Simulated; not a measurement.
Reactions of C$_{2}$H$_{10}$BNSi (`CNB(C)[SiH3]`).

Isolated molecules relaxed with PBE0-D4/def2-TZVP; ΔE leaves out vibrations. CCSD(T)/CBS is the MP2 limit (def2-TZVPP, def2-QZVPP) plus CCSD(T) − MP2 in def2-TZVPP, frozen cores. This one scheme is used for every species. def2 core potentials past Kr. For Te outer-core shells are correlated without core-valence functions, which leaves a few kJ/mol of doubt a bond. One conformer a species, not always the lowest.

```csv
reaction,CCSD(T)/CBS(def2) (kJ/mol)
`CNB(C)[SiH3]` + `O[SiH](O)F` → `CO[SiH](O)F` + `CNB[SiH3]`,95
`CNB(C)[SiH3]` + `CNC` → `CN(C)[SiH3]` + `CBNC`,-63
`CNB(C)[SiH3]` + `CBF` → `CB(C)[SiH3]` + `CNBF`,?
`CNB(C)[SiH3]` + `CC[Si]O` → `CC[Si]O[SiH3]` + `CBNC`,-112
`CNB(C)[SiH3]` + `C#CO` → `C#CO[SiH3]` + `CBNC`,-109
`CNB(C)[SiH3]` + HCl → `CB([SiH3])Cl` + CH₃NH₂,50
`CNB(C)[SiH3]` + `C=C(N)O` → `C=C(N)OC` + `CNB[SiH3]`,?
`CNB(C)[SiH3]` + `OC(=S)[TeH]` → `COC(=S)[TeH]` + `CB(N)[SiH3]`,4
`CNB(C)[SiH3]` + `OC[SiH2]Cl` → `[SiH3]OC[SiH2]Cl` + `CBNC`,?
`CNB(C)[SiH3]` + `NBCN` → `NBC(N)[SiH3]` + `CBNC`,-21
```

Question: Fill in the missing values. (An estimate is asked.)

Answer: The calculation gave: `CNB(C)[SiH3]` + `CBF` → `CB(C)[SiH3]` + `CNBF`: +15.4 kJ/mol; `CNB(C)[SiH3]` + `C=C(N)O` → `C=C(N)OC` + `CNB[SiH3]`: +79.3 kJ/mol; `CNB(C)[SiH3]` + `OC[SiH2]Cl` → `[SiH3]OC[SiH2]Cl` + `CBNC`: -106.0 kJ/mol.

Largest T1 diagnostic: 0.016, for `OC(=S)[TeH]`.

Wall times of runs on species here (2 to 15 atoms): PBE0-D4/def2-TZVPP single point (26 runs), 0.2 to 6.5 s each; PBE0-D4/def2-TZVP vibrational analysis (23 runs), 1.5 s to 7.9 min each. They ran on 2 to 4 threads of various AMD EPYC, Arm Neoverse and Intel Xeon processors (where recorded). Some hosts were shared with other jobs. The program was a development build.
